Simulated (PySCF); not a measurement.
A small calculation by hand: oscillator strength and radiative lifetime

Al(H)2(Cl)(OMe2) (C2H8AlClO), SMILES COC.[AlH2][Cl] (of its parts, which are bonded in the computed structure), neutral, multiplicity 1.

Geometry optimised at ωB97X-D3(BJ)/def2-SVP. The structure was generated by enumeration; whether it is a known compound was not checked.

TDA-ωB97X/def2-SVPD run with PySCF 2.14.0 puts the first singlet state with f over 0.02 at 7.97 eV (vertical), with the transition dipole (0.616, -0.034, 0.172) in atomic units.

### Question
Find the oscillator strength, the wavelength and the radiative lifetime that this transition would have in vacuum if emission retraced absorption.

### Answer

|μ|² = 0.4102 au, so |μ| = 1.63 D. ΔE = 7.97/27.211 = 0.2929 hartree. f = (2/3) ΔE |μ|² = 0.080 (the program prints 0.080).
λ = 1239.84/7.97 = 156 nm; ν = 64282 cm⁻¹.
Einstein's coefficient A = 0.6670 ν² f s⁻¹ (ν in cm⁻¹) = 2.2e8 s⁻¹, so τ = 1/A = 4.5 ns. This state is S3; the lower singlets have f = 0.018, 0.009. The figure is the radiative limit of this one transition; relaxation, internal conversion, crossing to triplets and a medium change what is measured.
